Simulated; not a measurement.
Reaction (substitution at a C–C bond): `BNCC=C` + orthosilicic acid → `C=CO[Si](O)(O)O` + `BNC`

Isolated molecules relaxed with PBE0-D4/def2-TZVP; ΔE leaves out vibrations. CCSD(T)/CBS adds triple-zeta CCSD(T) − MP2 to the extrapolated MP2 energy (def2 sets, frozen cores). This one scheme is used for every species. DFT in def2-TZVPP. One conformer a species, not always the lowest.

(1) Is it downhill or uphill in electronic energy at CCSD(T)/CBS, and by how much? (Best estimate.)

(2) What do these levels give: ωB97M-V, r2SCAN, HF/def2-TZVPP, MP2/def2-TZVPP, MP2/def2-QZVPP, CCSD/CBS(def2)? (An estimate is asked.)

Largest T1 diagnostic among the species: 0.012.

## Answers

(1) Computed: Uphill: ΔE = +46.6 kJ/mol.

(2) The calculation gave: ωB97M-V 39.6, r2SCAN 36.2, HF/def2-TZVPP 39.5, MP2/def2-TZVPP 49.6, MP2/def2-QZVPP 50.6, CCSD/CBS(def2) 47.0 kJ/mol.

From PBE to PBE0 (25 % exact exchange), in def2-TZVPP and without D4, ΔE moves by +3.3 kJ/mol. The D4 term adds −3.7 kJ/mol with B3LYP and −2.2 kJ/mol with PBE0; it sums over pairs of atoms, weighted by their polarisabilities, and B3LYP, whose exchange is more repulsive, gets the larger term. In def2-TZVPP, CCSD(T) changes the Hartree–Fock value by +5.2 kJ/mol (the triples alone add −0.4 kJ/mol) and MP2 changes it by +10.1 kJ/mol.

B3LYP here is the variant with VWN-RPA as its local correlation; programs differ in this.

Wall times of runs on species here (9 to 13 atoms): PBE0-D4/def2-TZVPP single point (4 runs), 0.85 to 5 s each on 2 to 4 threads, plus one NVIDIA H100 GPU for one of the runs; PBE0-D4/def2-TZVP vibrational analysis (3 runs), 28 s to 4.1 min each on 2 to 4 threads. They ran on various AMD EPYC and Arm Neoverse processors (where recorded). Some hosts and some GPUs were shared with other jobs. The program was a development build.
